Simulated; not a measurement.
Program: an electronic-structure code. Geometries: PBE0-D4/def2-TZVP. ΔE: electronic, gas phase. CCSD(T)/CBS adds triple-zeta CCSD(T) − MP2 to the extrapolated MP2 energy (def2 sets, frozen cores). Functionals use def2-TZVPP. B3LYP here is the variant with VWN-RPA as its local correlation; programs differ in this. For Ge outer-core shells are correlated without core-valence functions, which leaves a few kJ/mol of doubt a bond. Scalar relativity is left out up to krypton. One conformer a species, not always the lowest.

Consider the redistribution: `C[Si](O)(F)[SiH3]` + `C[O][Ge]([CH3])([OH])[OH]` → `CO[Si](C)(O)F` + `[CH3][Ge]([OH])([OH])[SiH3]`.

| level | ΔE (kcal/mol) | difference from CCSD(T)/CBS |
| --- | --- | --- |
| r2SCAN-D4 | -22.3 | -0.2 |
| PBE0-D4 | -21.5 | 0.6 |
| B3LYP-D4 | -22.6 | -0.5 |
| ωB97X-V | -21.0 | 1.1 |
| PBE | -20.7 | 1.4 |
| r2SCAN | -22.3 | -0.2 |
| SCS-MP2/def2-TZVPP | -21.7 | 0.4 |
| CCSD(T)/def2-TZVPP | -21.4 | 0.7 |
| HF/def2-QZVPP | -22.8 | -0.7 |
| SCS-MP2/def2-QZVPP | -22.0 | 0.1 |
| CCSD(T)/CBS | -22.1 | 0 |

Largest T1 diagnostic among the species: 0.012.

From PBE to PBE0 (25 % exact exchange), in def2-TZVPP and without D4, ΔE moves by −0.8 kcal/mol.

CCSD(T)/CBS has its own doubt, a few kJ/mol and more with outer-core shells, so smaller differences from it don't rank the levels.

Wall times of runs on species here (12 to 14 atoms): PBE0-D4/def2-TZVPP single point (4 runs), 1.9 to 3.6 s each on 2 to 4 threads, plus one NVIDIA H100 GPU for 3 of the runs; PBE0-D4/def2-TZVP vibrational analysis, 2.9 min on 4 threads. They ran on AMD EPYC 7R13 or Arm Neoverse V1. The hosts and some GPUs were shared, so the times are rough. The program was a development build.
